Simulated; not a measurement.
Reaction (formal exchange of groups at a B–N bond): `CNBOCF` + `C=C(N)[SiH3]` → `FCOB[SiH3]` + `C=C(N)NC`

Program: an electronic-structure code. Geometries: PBE0-D4/def2-TZVP. ΔE: electronic, gas phase. CCSD(T)/CBS adds triple-zeta CCSD(T) − MP2 to the extrapolated MP2 energy (def2 sets, frozen cores). DFT in def2-TZVPP. Each species was taken in one conformer, which may not be the lowest.

`CNBOCF`:

Z-matrix (Å, degrees):
```
C
N 1 1.443
H 1 1.090 2 109.2
H 1 1.094 2 111.7 3 -119.3
H 1 1.094 2 111.7 3 119.4
B 2 1.393 1 125.1 3 -2.7
H 2 1.008 1 114.6 3 -176.7
O 6 1.385 2 123.2 1 178.1
H 6 1.196 2 120.5 1 -1.3
C 8 1.368 6 121.7 2 -10.9
F 10 1.385 8 111.3 6 65.6
H 10 1.091 8 108.7 6 -176.7
H 10 1.097 8 111.8 6 -53.2
```

`C=C(N)[SiH3]`:

Z-matrix (Å, degrees):
```
Si
C 1 1.873
H 1 1.491 2 109.5
H 1 1.487 2 111.1 3 118.3
H 1 1.483 2 109.2 3 -120.2
N 2 1.386 1 116.8 3 -53.8
C 2 1.339 1 119.2 3 130.9
H 6 1.007 2 116.5 1 34.0
H 6 1.009 2 115.9 1 169.6
H 7 1.081 2 120.9 1 -0.8
H 7 1.088 2 122.0 1 178.2
```

`FCOB[SiH3]`:

Cartesian coordinates in Å:
```
F -1.087 0.553 -1.723
C -0.081 -0.370 -1.693
O -0.331 -1.300 -0.691
B -0.244 -0.977 0.623
Si 0.285 0.831 1.391
H 0.857 0.165 -1.515
H -0.073 -0.900 -2.647
H -0.530 -1.874 1.367
H -0.940 1.468 1.951
H 1.242 0.622 2.513
H 0.902 1.782 0.424
```

`C=C(N)NC`:

Z-matrix (Å, degrees):
```
C
N 1 1.452
H 1 1.089 2 110.3
H 1 1.091 2 108.8 3 -118.2
H 1 1.099 2 113.1 3 120.8
C 2 1.392 1 118.8 3 -58.3
H 2 1.009 1 112.2 3 170.8
N 6 1.390 2 112.8 1 51.9
C 6 1.341 2 123.3 1 -128.1
H 8 1.007 6 113.3 2 174.5
H 8 1.011 6 113.4 2 45.6
H 9 1.082 6 121.2 2 -169.6
H 9 1.082 6 120.9 2 10.0
```

```csv
level,ΔE (kJ/mol)
ωB97X-V,162.5
B2PLYP,172.6
PBE,159.0
r2SCAN,165.9
HF/def2-TZVPP,171.0
MP2/def2-TZVPP,175.6
SCS-MP2/def2-QZVPP,175.7
MP2/CBS(def2),177.8
```

What does CCSD(T)/CBS give? (An estimate is asked.)

The program gave: +170.9 kJ/mol. The listed levels differ from it by -8.4, 1.7, -11.9, -5.0, 0.1, 4.7, 4.8, 6.9 kJ/mol.

Largest T1 diagnostic among the species: 0.014.

CCSD(T)/CBS has its own doubt, a few kJ/mol and more with outer-core shells, so smaller differences from it don't rank the levels.

Wall-clock times of runs on species here (11 to 13 atoms): PBE0-D4/def2-TZVPP single point (4 runs), 1.9 to 3 s each; wB97X-V/def2-TZVPP single point (4 runs), 4.2 to 8 s each; MP2/def2-QZVPP single point (4 runs), 20 to 25 s each; PBE0-D4/def2-TZVP relaxation (4 runs), 17 to 61 s each; CCSD(T)/def2-TZVPP single point (4 runs), 2.2 to 4.6 min each; PBE0-D4/def2-TZVP vibrational analysis (2 runs), 2.5 to 2.7 min each. They ran on 2 to 4 threads of various AMD EPYC and Intel Xeon processors. The hosts were shared with other jobs. The program was a development build.
